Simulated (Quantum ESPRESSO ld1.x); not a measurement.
Values are calculated unless marked as measured or tabulated.
Md31+, 70 electrons, occupied as [Xe] 4f14 5d2. Level of theory: scalar-relativistic Kohn-Sham, revPBE, spin-unpolarised, spherical densities, point nucleus (ld1.x of Quantum ESPRESSO 7.5).

Unscreened Slater integrals over Kohn-Sham orbitals (hartree).

integral,value
"F0(5d,5d)",1.4284
"F2(5d,5d)",0.75660
"F4(5d,5d)",0.52489
"F0(5d,5p)",1.4797
"F2(5d,5p)",0.78309
"G1(5d,5p)",0.98797
"G3(5d,5p)",0.63126
"F0(5d,5s)",1.5387
"G2(5d,5s)",0.71183
"F0(5d,4f)",1.7765
"F2(5d,4f)",0.54647
"F4(5d,4f)",0.27921
"G1(5d,4f)",0.15525
"G3(5d,4f)",0.16871
"G5(5d,4f)",0.14366
"F0(5d,4d)",1.7644
"F2(5d,4d)",0.56464
"F4(5d,4d)",0.28942
"G0(5d,4d)",0.13856
"G2(5d,4d)",0.17358
"G4(5d,4d)",0.14959
"F0(5p,5p)",1.5400
"F2(5p,5p)",0.82870
"F0(5p,5s)",1.6101
"G1(5p,5s)",1.0532
"F0(5p,4f)",1.8810
"F2(5p,4f)",0.61974
"G2(5p,4f)",0.18415
"G4(5p,4f)",0.17455
"F0(5p,4d)",1.8676
"F2(5p,4d)",0.64115
"G1(5p,4d)",0.17981
"G3(5p,4d)",0.18422
"F0(5s,5s)",1.6969
"F0(5s,4f)",2.0318
"G3(5s,4f)",0.23634
"F0(5s,4d)",2.0158
"G2(5s,4d)",0.25086
"F0(4f,4f)",3.0935
"F2(4f,4f)",1.6229
"F4(4f,4f)",1.0549
"F6(4f,4f)",0.77039
"F0(4f,4d)",2.9850
"F2(4f,4d)",1.4867
"F4(4f,4d)",0.96457
"G1(4f,4d)",1.5807
"G3(4f,4d)",1.0695
"G5(4f,4d)",0.77930
"F0(4d,4d)",2.9318
"F2(4d,4d)",1.4942
"F4(4d,4d)",1.0118

Derived for the open shells (J is the average intra-shell exchange parameter used in DFT+U). 5d: Racah B = F2/49 - 5 F4/441 = 0.009490 hartree, C = 35 F4/441 = 0.04166 hartree, C/B = 4.39, F4/F2 = 0.694, J = (F2 + F4)/14 = 0.09154 hartree.

Run time: the calculation behind this took 0.69 s of wall time on one thread (processor not recorded).
